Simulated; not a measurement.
**One elementary step**

Start structure (CH₄NOSi, doublet), relaxed at PBE0-D4/def2-TZVP:

H1  (-0.131, -1.997, -2.233)
Si2  (0.489, 0.567, 0.207)
O3  (0.978, -0.867, 0.815)
C4  (-1.333, 0.523, -0.150)
N5  (-2.468, 0.496, -0.346)
H6  (0.677, 1.697, 1.145)
H7  (1.197, 0.770, -1.069)
H8  (0.591, -1.189, 1.630)
(Å)

The step: CH₃NOSi ([N][C][SiH2][OH]) + H → CH₄NOSi ([N][CH][SiH2][OH]); bonds formed: H1–C4. Basis: def2-TZVPP and def2-QZVPP; cores frozen in the correlated methods; orbitals are unrestricted. Extrapolation: Hartree–Fock as exp(−7.88 √X), correlation as X^−2.97. Energies below are by CCSD(T) at an estimated basis limit (MP2 extrapolated from triple and quadruple zeta, plus CCSD(T) − MP2 in triple zeta).

(1) What are the electronic barrier and the energy of the step, from the start structure to the end structure? (Judge from chemistry; the value comes from the calculation.)

The T1 diagnostic stays at or below 0.033. ⟨S²⟩ of the unrestricted Hartree–Fock references: 0.75 to 0.93 (a pure state has 0.75). The unrestricted reference is spin-contaminated, which hurts MP2 most.

## Answers

(1) Computed: Barrier 23.1 kJ/mol; step energy -95.7 kJ/mol (downhill); reverse barrier, their difference, 118.8 kJ/mol. Barrier and step energy count from the start structure, the reverse barrier from the end structure.

The saddle point: One imaginary mode of 710i cm⁻¹.
```csv
pair,start (Å),saddle (Å),end (Å)
H1–C4,3.48,1.90,1.11
```

Zero-point energy (harmonic, PBE0-D4): ZPE is 105.3 kJ/mol at the start and 107.2 kJ/mol at the saddle, so the barrier goes from 23.1 to 24.9 kJ/mol.

Labels in which every atom is bracketed show which atoms are joined, not bond orders.

For scale, one of the runs: CCSD(T)/def2-TZVPP, 191 basis functions, launched by `dft run in.yaml --threads 4 --pin off --events-out ev --progress --plain --max-ram 9574MiB`. Hardware: 4 CPU threads of an Arm Neoverse V1, shared host. Wall time 2.3 min; peak host memory 5.5 GiB.
